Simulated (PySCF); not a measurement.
Compound: C₅H₇FO₂.
Numbering: `[F:1][CH2:2]/[CH:3]=[C:4]1\[CH2:5][O:6][CH2:7][O:8]1` (hydrogens: H9, H10 on C2; H11 on C3; H12, H13 on C5; H14, H15 on C7)

Geometry (GFN2-xTB, Å), atoms numbered from 1 in this order:
```xyz
15
C5H7FO2 angstrom
F     -1.828   -1.748   -0.050
C     -2.258   -0.509   -0.480
C     -1.139    0.302   -1.050
C      0.080    0.325   -0.526
C      0.607   -0.418    0.678
O      1.840    0.227    0.938
C      2.257    0.747   -0.283
O      1.103    1.074   -1.025
H     -2.708   -0.029    0.399
H     -3.029   -0.694   -1.233
H     -1.351    0.884   -1.931
H      0.752   -1.483    0.444
H     -0.031   -0.328    1.557
H      2.851    0.009   -0.856
H      2.852    1.649   -0.111
```

Computed, not measured: B3LYP/def2-SVPD in PySCF (dipole) on a GFN2-xTB geometry, gas phase.

Take the most abundant isotopes and a rigid rotor. The values belong to one conformer with, in the numbering `[F:1][CH2:2]/[CH:3]=[C:4]1\[CH2:5][O:6][CH2:7][O:8]1`, F1–C2–C3–C4 -40°, C3–C4–C5–O6 -167°, C4–C5–O6–C7 -26°, C5–O6–C7–O8 31°, O6–C7–O8–C4 -23°.

Problem. What are A, B and C (cm⁻¹)?

Solution. Ia = 103.81, Ib = 381.57, Ic = 460.11 u·Å²; 505379 MHz·u·Å²/I gives 4868, 1324 and 1098 MHz, that is A = 0.16240, B = 0.04418, C = 0.03664 cm⁻¹.

Problem. Classify the top.

Solution. An asymmetric top. Ray's parameter κ = (2B − A − C)/(A − C) = -0.880; −1 is the prolate and +1 the oblate limit.

Problem. Is it planar, by Δ = Ic − Ia − Ib?

Solution. Not planar: Δ = Ic − Ia − Ib = -25.26 u·Å². For a rigid frame Δ = −2 Σ m c², so Σ m c² = 12.63 u·Å² lies off the ab plane: 5.43 from hydrogen and 7.20 from heavier atoms. The atom farthest from that plane is 1.38 Å away.

Problem. Give the other two planar moments, Paa and Pbb, and the rms extents of the mass along the axes.

Solution. Paa = Σ m a² = (Ib + Ic − Ia)/2 = 368.94 and Pbb = Σ m b² = (Ia + Ic − Ib)/2 = 91.18 u·Å². With the mass M = 118.04 u, the rms extents √(P/M) along a, b and c are 1.77, 0.88, 0.33 Å.

Problem. Which types of transition are allowed, and where do some lines up to J = 3 fall?

Solution. The dipole components are |μa| = 0.06 D, |μb| = 0.77 D, |μc| = 0.24 D. The squared components, which scale the intensities, stand as 0.01 : 1.00 : 0.09 (a : b : c). Some lines, for components of 0.1 D or more:

```tsv
type	branch	J(Ka,Kc)	MHz	lower level (cm⁻¹)
b	R	2(0,2) ← 1(1,1)	1291	0.199
c	Q	3(1,3) ← 3(0,3)	3025	0.483
c	Q	1(1,1) ← 1(0,1)	3544	0.081
b	R	3(0,3) ← 2(1,2)	3898	0.353
b	Q	3(1,2) ← 3(0,3)	4381	0.483
b	R	1(1,1) ← 0(0,0)	5967	0.000
b	R	2(1,2) ← 1(0,1)	8164	0.081
c	Q	3(2,2) ← 3(1,2)	10300	0.629
b	Q	3(2,1) ← 3(1,2)	10352	0.629
b	Q	2(2,0) ← 2(1,1)	10643	0.376
c	R	3(1,2) ← 2(0,2)	11608	0.242
c	R	2(2,1) ← 1(1,1)	15930	0.199
b	R	2(2,0) ← 1(1,1)	15940	0.199
b	Q	3(3,0) ← 3(2,1)	18240	0.975
c	R	3(2,2) ← 2(1,2)	18579	0.353
b	R	3(2,1) ← 2(1,2)	18631	0.353
b	R	3(3,1) ← 2(2,0)	25550	0.731
c	R	3(3,1) ← 2(2,1)	25560	0.730
```

Problem. Estimate the classical rotational partition function at 50 K, 200 K and 500 K.

Solution. Point group C1, symmetry number σ = 1; q = (√π/σ)·√((kT/h)³/(ABC)), k/h = 20836.6 MHz/K: 22400 at 50 K, 179000 at 200 K, 708000 at 500 K.

Stationary, but not proved a minimum. No vibrational averaging or centrifugal distortion is included, and the geometry carries the error of its method.

Timing: the TDDFT B3LYP/def2-SVPD run behind this (15 atoms in its input) took 74 s on one thread (processor not recorded).
